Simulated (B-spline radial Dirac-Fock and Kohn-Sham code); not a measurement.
## Auger decay of the L3 hole in Fr³⁺

System: the Fr³⁺ ion in the configuration [Xe] 4f14 5d10 6s2 6p4.

Level of theory: one-electron (LDA, Dirac) transition rates at Dirac-Fock energies; a radial B-spline solver. Kinetic energies are configuration averages from the vacuum level; the two-hole energies are estimated from single-hole states.

```csv
transition,kinetic energy (eV),width (meV),share (%)
L3-M1M3,6600.6,129,3.0
L3-M2M3,6921.1,222,5.2
L3-M1M5,7252.9,28.0,0.7
L3-M2M5,7579.2,95.1,2.2
L3-M3M3,7582.5,258,6.0
L3-M3M4,8108.1,292,6.8
L3-M3M5,8249.5,384,8.9
L3-M4M4,8630.1,42.0,1.0
L3-M4M5,8765.0,808,18.8
L3-M5M5,8903.5,511,11.9
L3-M2N3,9781.2,37.0,0.9
L3-M3N1,10122.2,33.6,0.8
L3-M3N2,10268.7,52.1,1.2
L3-M3N3,10441.5,105,2.4
L3-M3N4,10677.8,63.2,1.5
L3-M3N5,10710.2,81.4,1.9
L3-M4N3,10971.3,44.6,1.0
L3-M5N3,11106.9,66.8,1.6
L3-M4N5,11240.6,124,2.9
L3-M5N4,11343.7,151,3.5
L3-M5N5,11377.1,180,4.2
L3-M5N6,11689.7,40.1,0.9
L3-M5N7,11698.9,34.9,0.8
L3-M5O5,11915.8,29.3,0.7
```

The listed channels hold 89 % of the non-radiative rate. Summed by principal shells, of 4.30 eV in all: LMM 65.1 %, LMN 26.7 %, LMO 4.4 %, LNN 2.5 %, LNO 0.9 %, LMP 0.2 %.

Values without a named source are computed, but for edge energies of neutral atoms, which are taken from tables.
